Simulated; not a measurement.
Reaction (substitution at a C–C bond): `CC(I)CI` + silanol → `[SiH3]OCI` + `CCI`

Computed with an electronic-structure code on PBE0-D4/def2-TZVP structures; ΔE is electronic, products minus reactants. CBS: MP2 limit from def2 TZ/QZ plus the TZ coupled-cluster correction, frozen cores. Functionals use def2-TZVPP. B3LYP here is the variant with VWN-RPA as its local correlation; programs differ in this. Elements past krypton have def2 core potentials. For I outer-core shells are correlated without core-valence functions, which leaves a few kJ/mol of doubt a bond. Each species was taken in one conformer, which may not be the lowest.

| level | ΔE (kJ/mol) | difference from CCSD(T)/CBS |
| --- | --- | --- |
| PBE-D4 | 49.5 | -15.3 |
| r2SCAN-D4 | 51.1 | -13.7 |
| PBE0-D4 | 53.8 | -11.0 |
| B3LYP-D4 | 47.8 | -17.0 |
| ωB97X-V | 51.4 | -13.4 |
| ωB97M-V | 54.9 | -9.9 |
| B2PLYP | 52.2 | -12.6 |
| PBE | 45.5 | -19.3 |
| r2SCAN | 49.9 | -14.9 |
| PBE0 | 50.1 | -14.7 |
| B3LYP | 41.4 | -23.4 |
| HF/def2-TZVPP | 41.3 | -23.5 |
| MP2/def2-TZVPP | 73.6 | 8.8 |
| SCS-MP2/def2-TZVPP | 65.2 | 0.4 |
| CCSD/def2-TZVPP | 59.8 | -5.0 |
| CCSD(T)/def2-TZVPP | 61.9 | -2.9 |
| HF/def2-QZVPP | 41.0 | -23.8 |
| MP2/def2-QZVPP | 75.1 | 10.3 |
| SCS-MP2/def2-QZVPP | 66.8 | 2.0 |
| HF/CBS(def2) | 41.0 | -23.8 |
| MP2/CBS(def2) | 76.5 | 11.7 |
| CCSD/CBS(def2) | 62.8 | -2.0 |
| CCSD(T)/CBS | 64.8 | 0 |

Largest T1 diagnostic among the species: 0.011.

From PBE to PBE0 (25 % exact exchange), in def2-TZVPP and without D4, ΔE moves by +4.6 kJ/mol. The D4 term adds +6.4 kJ/mol with B3LYP and +3.6 kJ/mol with PBE0; it sums over pairs of atoms, weighted by their polarisabilities, and B3LYP, whose exchange is more repulsive, gets the larger term. In def2-TZVPP, CCSD(T) changes the Hartree–Fock value by +20.5 kJ/mol (the triples alone add +2.0 kJ/mol) and MP2 changes it by +32.2 kJ/mol.

CCSD(T)/CBS has its own doubt, a few kJ/mol and more with outer-core shells, so smaller differences from it don't rank the levels.

Wall times of runs on species here (6 to 11 atoms): PBE-D4/def2-TZVPP single point (4 runs), 1.1 to 4.9 s each on 2 to 4 threads, plus one NVIDIA H100 GPU for one of the runs; PBE0-D4/def2-TZVP vibrational analysis (3 runs), 22 s to 2.3 min each on 2 to 4 threads, plus one NVIDIA H100 GPU for one of the runs. They ran on various AMD EPYC and Arm Neoverse processors (where recorded). Some hosts and some GPUs were shared with other jobs. The program was a development build.
